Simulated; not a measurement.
A nudged elastic band was laid between two geometries of GaH3 + H3P (8 atoms, charge 0, multiplicity 1).

These are results of RKS BHLYP-D4/def2-SVP, not measurements.

```json
{
 "movable images": "7",
 "climbing image": "yes",
 "spring": "5.0 eV/Å²",
 "optimiser": "quadratic models (default)",
 "start path": "through a guess of the saddle point",
 "force threshold": "0.03 eV/Å",
 "iteration limit": "60",
 "end points": "relaxed"
}
```

Initial state:

```xyz
8
Properties=species:S:1:pos:R:3
Ga 0.024 0.178 0.060
H -0.058 0.794 1.496
H 1.415 0.000 -0.634
H -1.291 -0.157 -0.720
P 0.202 -3.093 1.200
H -0.654 -2.834 0.102
H 1.373 -2.637 0.547
H -0.061 -1.860 1.852
```

Final state:

```xyz
8
Properties=species:S:1:pos:R:3
Ga 0.117 -0.711 -0.145
H -0.185 0.664 1.988
H 1.417 0.141 -0.308
H -1.280 -0.150 -0.567
P 0.257 -2.855 0.749
H -0.622 -3.453 -0.186
H 1.448 -3.220 0.076
H -0.203 -0.025 2.297
```

Q: Which bonds break or form, and what moves?

A: Bonds broken: Ga1–H2, P5–H8. Bonds formed: Ga1–P5, H2–H8. GaH3 + H3P becomes GaH4P + H2.

Q: Give the energies along the band, and the barrier.

A: It converged. The highest image is number 4 of 0 to 8, 126.0 kJ/mol above the first end and 138.5 kJ/mol above the last; the last end lies 12.6 kJ/mol below the first. A vibrational analysis at the climbing image gives one clearly imaginary mode, 1398i cm⁻¹: a first-order saddle point. The orbitals stay closed-shell, which can raise the energy where a bond breaks towards radicals; this wasn't checked here.

```json
{"image": "0", "path coordinate (Å)": "0.00", "energy (kJ/mol)": "0.0", "Ga1–H2 (Å)": "1.57", "P5–H8 (Å)": "1.42", "Ga1–P5 (Å)": "3.47"}
{"image": "1", "path coordinate (Å)": "0.41", "energy (kJ/mol)": "0.6", "Ga1–H2 (Å)": "1.57", "P5–H8 (Å)": "1.42", "Ga1–P5 (Å)": "3.38"}
{"image": "2", "path coordinate (Å)": "0.82", "energy (kJ/mol)": "11.1", "Ga1–H2 (Å)": "1.57", "P5–H8 (Å)": "1.43", "Ga1–P5 (Å)": "3.16"}
{"image": "3", "path coordinate (Å)": "1.23", "energy (kJ/mol)": "62.6", "Ga1–H2 (Å)": "1.61", "P5–H8 (Å)": "1.52", "Ga1–P5 (Å)": "2.88"}
{"image": "4", "path coordinate (Å)": "1.63", "energy (kJ/mol)": "126.0", "Ga1–H2 (Å)": "1.72", "P5–H8 (Å)": "1.79", "Ga1–P5 (Å)": "2.67"}
{"image": "5", "path coordinate (Å)": "2.07", "energy (kJ/mol)": "61.5", "Ga1–H2 (Å)": "1.93", "P5–H8 (Å)": "2.11", "Ga1–P5 (Å)": "2.45"}
{"image": "6", "path coordinate (Å)": "2.51", "energy (kJ/mol)": "8.3", "Ga1–H2 (Å)": "2.17", "P5–H8 (Å)": "2.45", "Ga1–P5 (Å)": "2.35"}
{"image": "7", "path coordinate (Å)": "2.95", "energy (kJ/mol)": "-9.5", "Ga1–H2 (Å)": "2.37", "P5–H8 (Å)": "2.84", "Ga1–P5 (Å)": "2.33"}
{"image": "8", "path coordinate (Å)": "3.39", "energy (kJ/mol)": "-12.6", "Ga1–H2 (Å)": "2.56", "P5–H8 (Å)": "3.26", "Ga1–P5 (Å)": "2.33"}
```

Q: What is the geometry of the highest image?

A: 
```xyz
8
Properties=species:S:1:pos:R:3:forces:R:3
Ga 0.065 -0.261 0.002 0.00 0.00 0.00
H -0.128 0.142 1.662 0.00 0.00 0.00
H 1.507 0.109 -0.407 0.00 0.00 0.00
H -1.325 -0.179 -0.664 0.00 0.00 0.00
P 0.201 -2.663 1.167 0.00 0.00 0.00
H -0.720 -3.019 0.157 0.00 0.00 0.00
H 1.365 -2.801 0.379 0.00 0.00 0.00
H -0.016 -0.937 1.609 0.00 0.00 0.00
```

Q: What are the harmonic wavenumbers there?

A: 1398i, 110, 244, 425, 551, 584, 648, 708, 724, 1029, 1132, 1218, 1576, 1734, 2084, 2098, 2491, 2508 cm⁻¹.

The run took 6 min on 1 thread of Arm Neoverse V1, with other jobs on the host, peak memory 0.16 GiB.
